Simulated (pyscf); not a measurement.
O=Hf(OH)–SH (SMILES [O]=[Hf]([OH])[SH]) → HO–Hf(OH)=S (SMILES [OH][Hf]([OH])=[S]), a hydrogen shift (singlet surface; H–S broken, H–O formed). Optimised with ωB97X-D3(BJ)/def2-SVP in PySCF. MP2 and CC: frozen core, UHF for open shells. ΔMP2 is the change of the MP2 total energy from the triple- to the quadruple-zeta basis. Energies in kcal/mol from the reactant's lowest minimum found.

Small-basis levels: PySCF, no dispersion term, spherical d functions. AM1 to PM7: differences of heats of formation from MOPAC, which are fitted to 298 K values and so differ in kind from electronic energies by zero-point and thermal terms. GFN2-xTB: tblite. Cost: rough CPU time at the saddle relative to B3LYP/6-31G*+LANL2DZ, from one job on a shared machine.

```tsv
level	barrier	reaction energy	cost
HF/6-31G*+LANL2DZ	43.6	-16.6	0.1
MP2/6-31G*+LANL2DZ	35.0	-2.5	0.1
SVWN5/6-31G*+LANL2DZ	17.9	-7.8	0.9
PBE/6-31G*+LANL2DZ	24.0	-5.2	1
B3LYP/6-31G*+LANL2DZ	[?]	-7.6	1
M06-2X/6-31G*+LANL2DZ	30.2	-10.6	3
B3LYP/6-311+G**+LANL2DZ	[?]	-13.3	2
PBE/def2-SVP	18.1	-8.2	2
B3LYP/def2-SVP	23.8	-10.7	1
GFN2-xTB	6.5	-16.1	–
PM6	80.0	-45.8	–
PM7	12.5	-50.2	–
CCSD(T)/def2-TZVPP + ΔMP2(QZVPP)	[?]	-10.3	–
```

What belongs in the gaps?


- B3LYP/6-31G*+LANL2DZ, barrier: 29.6
- B3LYP/6-311+G**+LANL2DZ, barrier: 26.1
- CCSD(T)/def2-TZVPP + ΔMP2(QZVPP), barrier: 24.2

Against the last row the barrier runs from -17.7 (GFN2-xTB) to +55.8 kcal/mol (PM6). CCSD(T)/def2-TZVPP + ΔMP2(QZVPP) has limits of its own. At the saddle there is also a short H–Hf contact that neither side keeps, so another atom assists the step. This is the saddle that the search found; another between the same sides may lie lower. The CCSD(T) − MP2 part came from the unnamed code, without density fitting, on the same reference. The frozen core leaves the outer d or s,p core shells of the metals and heavy elements correlated in the MP2 and CC values, and def2-TZVPP describes them poorly, which can shift differences by a few kcal/mol. In the def2 sets elements past Kr carry core potentials, without spin-orbit coupling.
